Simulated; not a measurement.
Reactions of CH$_{4}$FNZn, SMILES `FC[NH][ZnH]`.

Calculated with an electronic-structure code (gas phase, PBE0-D4/def2-TZVP geometries, no zero-point term in ΔE). CCSD(T)/CBS adds triple-zeta CCSD(T) − MP2 to the extrapolated MP2 energy (def2 sets, frozen cores). This one scheme is used for every species. DFT in def2-TZVPP. For Ga outer-core shells are correlated without core-valence functions, which leaves a few kJ/mol of doubt a bond. Scalar relativity is left out up to krypton. Each species was taken in one conformer, which may not be the lowest.

```tsv
reaction	ωB97M-V (kcal/mol)
`FC[NH][ZnH]` + `O[SiH2][SiH2][SiH2]Cl` → `O[SiH2][SiH2][ZnH]` + `FCN[SiH2]Cl`	-15.4
`FC[NH][ZnH]` + `C[BH][GaH][CH3]` → `C[BH][ZnH]` + `[CH3][GaH][NH]CF`	-5.8
`FC[NH][ZnH]` + H–F → `[F][ZnH]` + `NCF`	-16.8
`FC[NH][ZnH]` → `[NH2][Zn][CH2]F`	2.8
`FC[NH][ZnH]` + `OC(F)F` → `FC(F)[O][ZnH]` + `NCF`	-13.5
`FC[NH][ZnH]` → `N[CH2][Zn][F]`	-16.0
`FC[NH][ZnH]` + `CBBOC` → `CO[BH][ZnH]` + `CBNCF`	-28.7
`FC[NH][ZnH]` + `C=CCO` → `O[CH2][ZnH]` + `C=CNCF`	18.7
`FC[NH][ZnH]` + `NC([SiH3])[SiH2]Cl` → `N[CH]([SiH3])[ZnH]` + `FCN[SiH2]Cl`	-0.4
```

Q: Give the CCSD(T)/CBS values in the same order. (Estimate.)

A: The calculation gave: -13.5, -5.3, -15.7, 1.2, -13.4, -19.1, -27.2, 20.7, -0.4 kcal/mol.

Largest T1 diagnostic: 0.018, for `[F][ZnH]`.

Wall-clock times of runs on species here (2 to 13 atoms): PBE0-D4/def2-TZVPP single point (22 runs), 0.15 to 7 s each; CCSD(T)/def2-TZVPP single point (12 runs), 0.25 s to 15 min each. They ran on 2 to 4 threads of various AMD EPYC, Arm Neoverse and Intel Xeon processors (where recorded). Some hosts were shared, so the times are rough. The program was a development build.
